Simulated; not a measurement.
Problem. These are the eigenvalues of the occupied orbitals of an atom or ion with whole-number occupations (eV). All-electron calculation, non-relativistic Kohn-Sham, PBE, spin-polarised, spherical densities, point nucleus. Program: a radial shooting solver on a logarithmic mesh with Libxc functionals.

1s up: -127930.0
1s down: -127929.6
2s up: -27384.25
2s down: -27351.75
2p up: -26792.99
2p down: -26769.62
3s up: -10859.02
3s down: -10833.40
3p up: -10599.34
3p down: -10570.68
3d up: -10153.12
3d down: -10113.99

Which element is it, and in what charge state? The configuration may be excited. Open shells, if any, are filled with parallel spins first.

Solution. Z = 101, mendelevium, charge +77: Md77+ in [Ar] 3d6. The list shows which subshells hold electrons but not how many an open one holds; the 1s level, -4701.3 hartree, gives Z - s = 97.0 by -(Z - s)^2/2, which with screening narrows Z to a few neighbours, and the depths of the outer levels then fix element, charge and occupations together.

Cost: the run behind this needed 0.1 s of wall time on one thread (processor not recorded).
